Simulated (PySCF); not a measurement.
NMR parameters of Ge(OMe)2H2

Ge(OMe)2H2, C2H8GeO2, point group Cs.

Geometry (Å), atoms numbered from 1 in this order:
```xyz
13

Ge   -0.2916    0.0503   -0.2099
O    -0.1912    0.0437    1.5540
C    -1.3546    0.0133    2.3292
H    -1.9902    0.9086    2.1844
H    -1.0635   -0.0165    3.3910
H    -1.9790   -0.8801    2.1312
O     1.4103   -0.0175   -0.6787
C     1.7738   -0.0666   -2.0281
H     1.3694   -0.9564   -2.5495
H     2.8720   -0.1182   -2.0898
H     1.4512    0.8304   -2.5925
H    -0.9362    1.3632   -0.7084
H    -1.0399   -1.2063   -0.7105
```

GIAO calculations in PySCF 2.14.0 with density-fitted response routines on the PBE0-D3(BJ)/def2-SVP structure: isolated species, non-relativistic, equivalent atoms averaged; basis pcSseg-1 (pcSseg-2 on Ge).

**Question.** Give the isotropic shieldings (ppm) with B3LYP, PBE, PBE0.

**Answer.** 
```
              atoms                            environment  B3LYP    PBE   PBE0
                Ge1           germanium bonded to 2 O, 2 H   1286   1243   1317
              O2/O7                 oxygen bonded to C, Ge  313.7  304.2  323.3
              C3/C8                carbon bonded to O, 3 H  125.6  125.3  131.7
            H12/H13  hydrogen on a germanium bonded to 2 O  26.08  25.57  25.97
H4/H5/H6/H9/H10/H11       hydrogen on a carbon bonded to O  27.68  27.38  27.62
 HOMO–LUMO gap (eV)                                      –   7.63   5.74   8.11
```

**Question.** And the chemical shifts, against references computed in the same way?

**Answer.** 
```
              atoms  nucleus, reference  B3LYP   PBE  PBE0
              O2/O7            ¹⁷O, H2O   20.3  30.5  11.2
              C3/C8            ¹³C, TMS   53.6  54.7  52.7
            H12/H13             ¹H, TMS   5.30  5.63  5.30
H4/H5/H6/H9/H10/H11             ¹H, TMS   3.70  3.82  3.65
```

**Question.** Which part of the shielding of Ge1 depends on the functional?

**Answer.** Diamagnetic: B3LYP 2760, PBE 2761, PBE0 2761 ppm; paramagnetic: B3LYP -1474, PBE -1518, PBE0 -1444 ppm. The diamagnetic part, set mainly by inner electrons, hardly moves; the paramagnetic part goes with low-lying magnetically allowed excitations and carries the spread.

**Question.** What couplings does PBE/pcJ-1 (pcSseg-1 on Ge) (without the spin–dipole term) give?

**Answer.** ¹J(C3,H4) = 132.5, ¹J(O2,C3) = 26.1, ²J(H12,H13) = 49.3, ²J(H4,H5) = -9.8, ²J(O2,H4) = -6.9, ²J(O2,H12) = -3.3 Hz (averaged over equivalent pairs; isotopes ¹³C, ¹H, ¹⁷O).

Relativistic effects, spin–orbit coupling among them, are left out; they matter for Ge and for the light atoms bonded to it. Experimental scales use liquid or dissolved standards, which lie at an offset from isolated H2O (liquid H2O: subtract about 36 ppm).

Wall time of the runs with 13 atoms in the input: B3LYP/pcSseg-1 Ge:pcSseg-2 NMR shielding, 19 s; PBE/pcSseg-1 Ge:pcSseg-2 NMR shielding, 26 s; PBE0/pcSseg-1 Ge:pcSseg-2 NMR shielding, 28 s; PBE/pcJ-1 Ge:pcSseg-1 indirect spin-spin coupling, 30 s. They ran on one thread of Arm Neoverse V1. Each time covers all that its run computed. The hosts were shared with other jobs.
